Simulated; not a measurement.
Reactions of `C[Se][GaH2]`.

Program: an electronic-structure code. Geometries: PBE0-D4/def2-TZVP. ΔE: electronic, gas phase. CBS: MP2 limit from def2 TZ/QZ plus the TZ coupled-cluster correction, frozen cores. This one scheme is used for every species. DFT in def2-TZVPP. B3LYP here is the variant with VWN-RPA as its local correlation; programs differ in this. def2 core potentials past Kr. For Ga, Se, Sn outer-core shells are correlated without core-valence functions, which leaves a few kJ/mol of doubt a bond. Scalar relativity is left out up to krypton. One conformer a species, not always the lowest. Close contacts that the SMILES don't draw, and that count in the energies: Ga···O 2.10 Å in `[CH3][Al]([OH])[Se][GaH2]`.

```csv
reaction,ωB97M-V (kcal/mol),B3LYP-D4 (kcal/mol),PBE-D4 (kcal/mol),CCSD(T)/CBS(def2) (kcal/mol)
`C[Se][GaH2]` + `[CH3][AlH][OH]` → `[CH3][Al]([OH])[Se][GaH2]` + CH₄,-52.7,-50.0,-50.1,-52.9
`C[Se][GaH2]` + `[Cl][SnH3]` → `C[Se][SnH2][Cl]` + `[GaH3]`,8.2,8.1,8.7,8.0
`C[Se][GaH2]` + `[SiH3][SeH]` → `C[Se][Se][SiH3]` + `[GaH3]`,22.8,22.0,22.1,24.4
`C[Se][GaH2]` + H₂ → `[GaH3]` + `C[SeH]`,22.1,23.5,24.8,24.7
`C[Se][GaH2]` + `OBCl` → `O[B](Cl)[GaH2]` + `C[SeH]`,30.6,31.1,30.0,31.5
`C[Se][GaH2]` + H₂ → `[GaH2][SeH]` + CH₄,-19.2,-18.7,-17.5,-18.1
`C[Se][GaH2]` + `BN` → `B[NH][GaH2]` + `C[SeH]`,17.4,18.2,19.7,17.4
`C[Se][GaH2]` + `C[SiH2]S[SiH2]Cl` → `C[SiH2][S][GaH2]` + `C[Se][SiH2]Cl`,1.2,1.0,1.3,0.9
`C[Se][GaH2]` + `C=O` → `O=[CH][GaH2]` + `C[SeH]`,32.3,32.7,31.9,33.9
`C[Se][GaH2]` + `CC(C)=CF` → `C[Se][GaH][F]` + `C=C(C)C`,-39.0,-39.3,-37.1,-40.8
```

Largest T1 diagnostic: 0.017, for `O=[CH][GaH2]`.

Wall-clock times of runs on species here (2 to 12 atoms): PBE-D4/def2-TZVPP single point (24 runs), 0.1 to 9 s each on 2 to 4 threads, plus one NVIDIA H100 GPU for one of the runs; PBE0-D4/def2-TZVP vibrational analysis (22 runs), 0.15 s to 3.2 min each on 2 to 4 threads, plus one NVIDIA H100 GPU for 2 of the runs. They ran on various AMD EPYC, Arm Neoverse and Intel Xeon processors (where recorded). Some hosts and some GPUs were shared, so the times are rough. The program was a development build.
